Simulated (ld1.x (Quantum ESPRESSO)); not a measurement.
## Pseudopotential generation for Np: ultrasoft, PBEsol, scalar-relativistic.

```json
{
  "Element": "neptunium (Np)",
  "Generator": "ld1.x (Quantum ESPRESSO) 7.5",
  "Type": "ultrasoft",
  "Functional": "PBEsol",
  "Relativity": "scalar-relativistic",
  "Frozen core": "[Rn]",
  "Valence charge": "7",
  "Reference configuration": "5f4 6d1 7s1 7p0 (charge +1)",
  "Partial waves": "7s (bound): rcut 2.15, rcutus 2.75 bohr; 7s channel at 3.55 Ry: rcut 2.15, rcutus 2.75 bohr; 7p (bound, empty): rcut 4.10, rcutus 4.65 bohr; 7p channel at 1.45 Ry: rcut 4.10, rcutus 4.65 bohr; 6d (bound): rcut 3.50, rcutus 4.10 bohr; 6d channel at 2.1 Ry: rcut 3.50, rcutus 4.10 bohr; 5f (bound): rcut 1.50, rcutus 2.00 bohr; 5f channel at -0.3 Ry: rcut 1.50, rcutus 2.00 bohr",
  "Local potential": "all-electron potential smoothed inside 3.75 bohr (lloc = -1)",
  "Core correction": "a·sin(br)/r model core inside 1.80 bohr",
  "Augmentation charge": "built from norm-conserving waves at rcut, not smoothed further"
}
```

All-electron outer shells of the reference configuration (PBEsol, scalar-relativistic, ld1.x):

```json
{"shell": "6s", "level (eV)": "-56.21", "outermost node (bohr)": "0.76", "outermost maximum (bohr)": "1.32"}
{"shell": "6p", "level (eV)": "-30.20", "outermost node (bohr)": "0.87", "outermost maximum (bohr)": "1.58"}
{"shell": "5f", "level (eV)": "-10.45", "outermost node (bohr)": "0.43", "outermost maximum (bohr)": "1.02"}
{"shell": "7s", "level (eV)": "-9.48", "outermost node (bohr)": "1.70", "outermost maximum (bohr)": "3.25"}
{"shell": "6d", "level (eV)": "-7.93", "outermost node (bohr)": "1.05", "outermost maximum (bohr)": "2.29"}
{"shell": "7p", "level (eV)": "-5.34", "outermost node (bohr)": "2.14", "outermost maximum (bohr)": "4.34"}
```

(1) Is a potential produced?

Answers

(1) No. ld1.x (Quantum ESPRESSO) 7.5 stopped with "run_pseudo: Errors in PS-KS equation": the pseudo-atom solver did not find the valence states with the expected number of nodes, which is the usual sign of a ghost state. Before that it printed "Warning: n=1, l=0 expected 0 nodes, found 1".

The run behind this lasted 1.4 s of wall time on one thread (processor not recorded).
